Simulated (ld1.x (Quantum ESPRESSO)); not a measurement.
**PW91 PAW dataset for radium, fully relativistic all-electron reference.**

ld1.x (Quantum ESPRESSO) 7.5 was run on this input:

```
&input
   title='Ra', zed=88., rel=2, dft='PW91', iswitch=3,
   config='[Rn] 6d0 7s2 7p0', rel_dist='average',
   nld=5, rlderiv=4.60, eminld=-5.0, emaxld=5.0, deld=0.02
 /
 &inputp
   pseudotype=3, lpaw=.true., tm=.true., lloc=-1, rcloc=4.05,
   nlcc=.true., new_core_ps=.true., rcore=2.55,
   which_augfun='PSQ', rmatch_augfun=3.00,
   file_pseudopw='Ra.UPF', file_wfcaegen='ae.wfc', file_wfcncgen='nc.wfc', file_beta='beta', file_chi='chi', file_wfcusgen='us.wfc'
 /
6
6S  1  0   2.00   0.00  3.40  3.60  0.0
7S  2  0   2.00   0.00  3.40  3.60  0.0
6P  2  1   6.00   0.00  2.90  3.05  0.0
7P  3  1   0.00   0.00  2.90  3.05  0.0
6D  3  2   0.00   0.00  3.35  4.25  0.0
6D  3  2   0.00   0.20  3.35  4.25  0.0
 &test
   configts(1)='6s2 6p6 6d0 7s2 7p0'
 /
```

Command:

```bash
ld1.x < Ra.in > Ra.out
```

The program printed (shortened: banner, matrices, multipoles, cross overlaps and the repeated all-electron block are left out):

```
Program LD1 v.7.5
 classical turning point too close to mesh           7           0          -1
 classical turning point too close to mesh           7           1           1
 classical turning point too close to mesh           7           1          -2
     --------------------------- All-electron run ----------------------------

     Ra
     dirac relativistic calculation

     atomic number is 88.00
     dft =PW91   lsd =0 sic =0 latt =0  beta=0.20 tr2=1.0E-14
     Exchange-correlation= PW91
                           (   1   4   2   2   0   0   0)
     mesh =1287 r(mesh) =  99.25211 a.u. xmin = -7.00 dx = 0.01250
     1 Ry =  13.60569312 eV, c = 137.03599908

     n l j   nl                  e(Ry)          e(Ha)          e(eV)
     Spin orbit split results
     1 0 0.5 1S 1( 2.00)     -7646.1210     -3823.0605   -104030.7761
     2 0 0.5 2S 1( 2.00)     -1403.6730      -701.8365    -19097.9438
     2 1 0.5 2P 1( 2.00)     -1351.2780      -675.6390    -18385.0736
     2 1 1.5 2P 1( 4.00)     -1125.0919      -562.5460    -15307.6552
     3 0 0.5 3S 1( 2.00)      -348.0946      -174.0473     -4736.0684
     3 1 0.5 3P 1( 2.00)      -324.3760      -162.1880     -4413.3597
     3 1 1.5 3P 1( 4.00)      -272.8873      -136.4436     -3712.8208
     4 0 0.5 4S 1( 2.00)       -85.3724       -42.6862     -1161.5511
     4 1 0.5 4P 1( 2.00)       -74.8502       -37.4251     -1018.3888
     4 1 1.5 4P 1( 4.00)       -61.7410       -30.8705      -840.0293
     3 2 1.5 3D 1( 4.00)      -234.8228      -117.4114     -3194.9269
     3 2 2.5 3D 1( 6.00)      -224.1519      -112.0759     -3049.7417
     5 0 0.5 5S 1( 2.00)       -17.7415        -8.8708      -241.3860
     5 1 0.5 5P 1( 2.00)       -13.8331        -6.9165      -188.2084
     5 1 1.5 5P 1( 4.00)       -10.9561        -5.4780      -149.0649
     4 2 1.5 4D 1( 4.00)       -44.8364       -22.4182      -610.0301
     4 2 2.5 4D 1( 6.00)       -42.4029       -21.2015      -576.9212
     6 0 0.5 6S 1( 2.00)        -2.5575        -1.2787       -34.7962
     5 2 1.5 5D 1( 4.00)        -5.3006        -2.6503       -72.1181
     5 2 2.5 5D 1( 6.00)        -4.8926        -2.4463       -66.5675
     4 3 2.5 4F 1( 6.00)       -20.2756       -10.1378      -275.8641
     4 3 3.5 4F 1( 8.00)       -19.6706        -9.8353      -267.6327
     6 1 0.5 6P 1( 2.00)        -1.5262        -0.7631       -20.7648
     6 1 1.5 6P 1( 4.00)        -1.1119        -0.5560       -15.1286
     6 2 1.5 6D 1( 0.00)        -0.1092        -0.0546        -1.4857
     6 2 2.5 6D 1( 0.00)        -0.0920        -0.0460        -1.2517
     7 0 0.5 7S 1( 2.00)        -0.2436        -0.1218        -3.3150
     7 1 0.5 7P 1( 0.00)        -0.0970        -0.0485        -1.3203
     7 1 1.5 7P 1( 0.00)        -0.0698        -0.0349        -0.9501
     Averaged results
     1 0     1S 1( 2.00)     -7646.1210     -3823.0605   -104030.7761
     2 0     2S 1( 2.00)     -1403.6730      -701.8365    -19097.9438
     2 1     2P 1( 6.00)     -1200.4873      -600.2436    -16333.4613
     3 0     3S 1( 2.00)      -348.0946      -174.0473     -4736.0684
     3 1     3P 1( 6.00)      -290.0502      -145.0251     -3946.3338
     4 0     4S 1( 2.00)       -85.3724       -42.6862     -1161.5511
     4 1     4P 1( 6.00)       -66.1107       -33.0554      -899.4825
     3 2     3D 1(10.00)      -228.4202      -114.2101     -3107.8158
     5 0     5S 1( 2.00)       -17.7415        -8.8708      -241.3860
     5 1     5P 1( 6.00)       -11.9151        -5.9575      -162.1127
     4 2     4D 1(10.00)       -43.3763       -21.6882      -590.1648
     6 0     6S 1( 2.00)        -2.5575        -1.2787       -34.7962
     5 2     5D 1(10.00)        -5.0558        -2.5279       -68.7878
     4 3     4F 1(14.00)       -19.9299        -9.9650      -271.1604
     6 1     6P 1( 6.00)        -1.2500        -0.6250       -17.0073
     6 2     6D 1( 0.00)        -0.0989        -0.0494        -1.3453
     7 0     7S 1( 2.00)        -0.2436        -0.1218        -3.3150
     7 1     7P 1( 0.00)        -0.0789        -0.0394        -1.0735

     final scf error:  3.2E-15 reached in  29 iterations

     Etot =  -50104.840636 Ry,  -25052.420318 Ha, -681711.085669 eV

     Ekin =   60107.335418 Ry,   30053.667709 Ha,  817801.960138 eV
     Encl = -128228.461387 Ry,  -64114.230693 Ha,-1744637.095261 eV
     Eh   =   18904.037701 Ry,    9452.018850 Ha,  257202.535743 eV
     Exc  =    -887.752368 Ry,    -443.876184 Ha,  -12078.486289 eV

     normalization and overlap integrals

     s(1S/1S) =  1.000000  <r> =   0.0145  <r2> =    0.0003  r(max) =   0.0087
     s(2S/2S) =  1.000000  <r> =   0.0604  <r2> =    0.0044  r(max) =   0.0516
     s(2P/2P) =  1.000000  <r> =   0.0492  <r2> =    0.0031  r(max) =   0.0382
     s(2P/2P) =  1.000000  <r> =   0.0589  <r2> =    0.0042  r(max) =   0.0461
     s(3S/3S) =  1.000000  <r> =   0.1571  <r2> =    0.0284  r(max) =   0.1455
     s(3P/3P) =  1.000000  <r> =   0.1480  <r2> =    0.0256  r(max) =   0.1350
     s(3P/3P) =  1.000000  <r> =   0.1655  <r2> =    0.0318  r(max) =   0.1530
     s(4S/4S) =  1.000000  <r> =   0.3436  <r2> =    0.1334  r(max) =   0.3280
     s(4P/4P) =  1.000000  <r> =   0.3429  <r2> =    0.1340  r(max) =   0.3239
     s(4P/4P) =  1.000000  <r> =   0.3786  <r2> =    0.1628  r(max) =   0.3580
     s(3D/3D) =  1.000000  <r> =   0.1431  <r2> =    0.0240  r(max) =   0.1177
     s(3D/3D) =  1.000000  <r> =   0.1484  <r2> =    0.0257  r(max) =   0.1222
     s(5S/5S) =  1.000000  <r> =   0.7321  <r2> =    0.5995  r(max) =   0.6857
     s(5P/5P) =  1.000000  <r> =   0.7680  <r2> =    0.6628  r(max) =   0.7119
     s(5P/5P) =  1.000000  <r> =   0.8494  <r2> =    0.8105  r(max) =   0.7868
     s(4D/4D) =  1.000000  <r> =   0.3779  <r2> =    0.1647  r(max) =   0.3448
     s(4D/4D) =  1.000000  <r> =   0.3888  <r2> =    0.1742  r(max) =   0.3535
     s(6S/6S) =  1.000000  <r> =   1.6771  <r2> =    3.1477  r(max) =   1.5260
     s(5D/5D) =  1.000000  <r> =   0.9793  <r2> =    1.0928  r(max) =   0.8695
     s(5D/5D) =  1.000000  <r> =   1.0103  <r2> =    1.1636  r(max) =   0.8915
     s(4F/4F) =  1.000000  <r> =   0.3850  <r2> =    0.1749  r(max) =   0.3043
     s(4F/4F) =  1.000000  <r> =   0.3907  <r2> =    0.1799  r(max) =   0.3120
     s(6P/6P) =  1.000000  <r> =   1.9160  <r2> =    4.1411  r(max) =   1.6865
     s(6P/6P) =  1.000000  <r> =   2.1770  <r2> =    5.3604  r(max) =   1.8873
     s(6D/6D) =  1.000000  <r> =   4.1510  <r2> =   20.9824  r(max) =   2.9232
     s(6D/6D) =  1.000000  <r> =   4.4369  <r2> =   24.0222  r(max) =   3.1117
     s(7S/7S) =  1.000000  <r> =   4.7338  <r2> =   25.3485  r(max) =   4.0966
     s(7P/7P) =  1.000000  <r> =   6.3410  <r2> =   45.9258  r(max) =   5.2602
     s(7P/7P) =  1.000000  <r> =   7.2155  <r2> =   59.2300  r(max) =   5.8865

     ------------------------ End of All-electron run ------------------------

     --------------------- Generating PAW atomic setup --------------------

      Generating local potential from pseudized AE potential:
      Matching radius rcloc =   4.0500

      Local pseudo, rcloc= 4.046 Estimated cut-off energy=     3.88 Ry

      Computing core charge for nlcc:

       r > 2.58 : true rho core
      Core charge pseudized with two Bessel functions
      Integrated core pseudo-charge :   1.17

     Fully relativistic calculation: |psi|^2

     Wfc 6S LC norm =  0.99978280 SC norm =  0.00021720 missing  0.00000000
     Speed at rcutus      0.148 a.u.,  v/c =  0.001081,  (v/c)^2 = -0.00000117

     Wfc 7S LC norm =  0.99997430 SC norm =  0.00002475 missing  0.00000095
     Speed at rcutus      0.334 a.u.,  v/c =  0.002440,  (v/c)^2 =  0.00000595

     Wfc 6P LC norm =  0.99983481 SC norm =  0.00016519 missing  0.00000000
     Speed at rcutus      0.250 a.u.,  v/c =  0.001828,  (v/c)^2 = -0.00000334

     Wfc 6P LC norm =  0.99987191 SC norm =  0.00012804 missing  0.00000004
     Speed at rcutus      0.165 a.u.,  v/c =  0.001204,  (v/c)^2 = -0.00000145

     Wfc 7P LC norm =  0.99998658 SC norm =  0.00001333 missing  0.00000009
     Speed at rcutus      0.198 a.u.,  v/c =  0.001448,  (v/c)^2 =  0.00000210

     Wfc 7P LC norm =  0.99998957 SC norm =  0.00000904 missing  0.00000138
     Speed at rcutus      0.096 a.u.,  v/c =  0.000697,  (v/c)^2 =  0.00000049

     Wfc 6D LC norm =  0.99996480 SC norm =  0.00003518 missing  0.00000002
     Speed at rcutus      0.271 a.u.,  v/c =  0.001979,  (v/c)^2 =  0.00000392

     Wfc 6D LC norm =  0.99996945 SC norm =  0.00002879 missing  0.00000175
     Speed at rcutus      0.280 a.u.,  v/c =  0.002041,  (v/c)^2 =  0.00000416
      Wfc-us  6S rcutus= 3.570  Estimated cut-off energy=     4.67 Ry
      Wfc-us  7S rcutus= 3.570  Estimated cut-off energy=     9.47 Ry
      Wfc-us  6P rcutus= 3.073  Estimated cut-off energy=     9.14 Ry
      Wfc-us  6P rcutus= 3.073  Estimated cut-off energy=     8.89 Ry
      Wfc-us  7P rcutus= 3.073  Estimated cut-off energy=    16.89 Ry
      Wfc-us  7P rcutus= 3.073  Estimated cut-off energy=    15.67 Ry
      Wfc-us  6D rcutus= 4.253  Estimated cut-off energy=     6.31 Ry
      Wfc-us  6D rcutus= 4.253  Estimated cut-off energy=     6.27 Ry
      Wfc-us  6D rcutus= 4.253  Estimated cut-off energy=     8.39 Ry
      Wfc-us  6D rcutus= 4.253  Estimated cut-off energy=     7.84 Ry

     Required augmentation: PSQ   radius:    3.000000

     Q pseudized with Bessel functions
     Expected ecutrho=      43.6422 due to l1=  2   l2=  2

     Estimated PAW energy = -926.097745 Ryd

     ------------------- End of pseudopotential generation -------------------

 classical turning point too close to mesh           7           0          -1
 classical turning point too close to mesh           7           1           1
 classical turning point too close to mesh           7           1          -2
     Computing logarithmic derivative in   4.61325
     Message from routine run_pseudo:
     Warning: convergence not achieved
     Computing logarithmic derivative in   4.61325
     Computing the partial wave expansion
     R is outside the sphere for l=    0 j= 0.50
     R is outside the sphere for l=    0 j= 0.50
     R is outside the sphere for l=    1 j= 0.50
     R is outside the sphere for l=    1 j= 0.50
     R is outside the sphere for l=    1 j= 1.50
     R is outside the sphere for l=    1 j= 1.50
     R is outside the sphere for l=    2 j= 1.50
     R is outside the sphere for l=    2 j= 1.50
     R is outside the sphere for l=    2 j= 2.50
     R is outside the sphere for l=    2 j= 2.50

     ---------------------- Testing the pseudopotential ----------------------

     Ra
     dirac relativistic calculation

     atomic number is 88.00   valence charge is 10.00
     dft = SLA  PW   GGX  GGC   lsd =0 sic =0 latt =0  beta=0.20 tr2=1.0E-14
     mesh =1287 r(mesh) =  99.25211 xmin = -7.00 dx = 0.01250

     n l  j  nl             e AE (Ry)       e PS (Ry)    De AE-PS (Ry)
     1 0 0.5 6S   1( 2.00)       -2.55747       -2.55747       -0.00000
     2 1 0.5 6P   1( 2.00)       -1.52618       -1.52618       -0.00000
     2 1 1.5 6P   1( 4.00)       -1.11193       -1.11193       -0.00000
     3 2 1.5 6D   1( 0.00)       -0.10920       -0.10920       -0.00000
     3 2 2.5 6D   1( 0.00)       -0.09200       -0.09200        0.00000
     2 0 0.5 7S   1( 2.00)       -0.24365       -0.24365        0.00000
     3 1 0.5 7P   1( 0.00)       -0.09704       -0.09704       -0.00000
     3 1 1.5 7P   1( 0.00)       -0.06983       -0.06983       -0.00000

     eps = 5.4E-10  iter =201

     Etot =  -50104.840636 Ry,  -25052.420318 Ha, -681711.085669 eV
     Etotps =  -926.097745 Ry,    -463.048873 Ha,  -12600.201721 eV

     Ekin =     109.728454 Ry,      54.864227 Ha,    1492.931671 eV
     Encl =    -185.459514 Ry,     -92.729757 Ha,   -2523.305231 eV
     Ehrt =      37.385684 Ry,      18.692842 Ha,     508.658139 eV
     Ecxc =    -887.752369 Ry,    -443.876184 Ha,  -12078.486300 eV
     (Ecc =      -0.717056 Ry,      -0.358528 Ha,      -9.756038 eV)

     ---------------------- End of pseudopotential test ----------------------
```

Generation and configuration tests took about 5.1 s on one core of a shared server CPU.

Transferability test of the new file with ld1.x, input:

```
&input
   title='Ra', zed=88., rel=2, dft='PW91', iswitch=2,
   config='[Rn] 6d0 7s2 7p0', rel_dist='average'
 /
 &test
   file_pseudo='Ra.UPF', nconf=8,
   configts(1)='6s2 6p6 6d0 7s2 7p0',
   configts(2)='6s2 6p6 6d0 7s1 7p0',
   configts(3)='6s2 6p6 6d0 7s0 7p0',
   configts(4)='6s2 6p6 6d0 7s1.5 7p0',
   configts(5)='6s2 6p6 6d1 7s1 7p0',
   configts(6)='6s1 6p6 6d0 7s2 7p0',
   configts(7)='6s2 6p6 6d0.5 7s1.5 7p0',
   configts(8)='6s2 6p6 6d0 7s1 7p1'
 /
```

```bash
ld1.x < Ra.test.in > Ra.test.out
```

Pseudopotential blocks of its output, shortened (energy terms left out; the distinct warnings before each block abridged to one line each):

```
     Warning: convergence not achieved
     ---------------------- Testing the pseudopotential ----------------------

     n l  j  nl             e AE (Ry)       e PS (Ry)    De AE-PS (Ry)
     1 0 0.5 6S   1( 2.00)       -2.55747       -2.55747       -0.00000
     2 1 0.5 6P   1( 2.00)       -1.52618       -1.52618       -0.00000
     2 1 1.5 6P   1( 4.00)       -1.11193       -1.11193       -0.00000
     3 2 1.5 6D   1( 0.00)       -0.10920       -0.10920       -0.00000
     3 2 2.5 6D   1( 0.00)       -0.09200       -0.09200        0.00000
     2 0 0.5 7S   1( 2.00)       -0.24365       -0.24365        0.00000
     3 1 0.5 7P   1( 0.00)       -0.09704       -0.09704       -0.00000
     3 1 1.5 7P   1( 0.00)       -0.06983       -0.06983       -0.00000

     eps = 5.3E-10  iter =201

     Etot =  -50104.840636 Ry,  -25052.420318 Ha, -681711.085672 eV
     Etotps =  -926.097745 Ry,    -463.048873 Ha,  -12600.201721 eV

     ---------------------- End of pseudopotential test ----------------------
```

The test run then stopped with an error in new_paw_hamiltonian: “negative rho”.
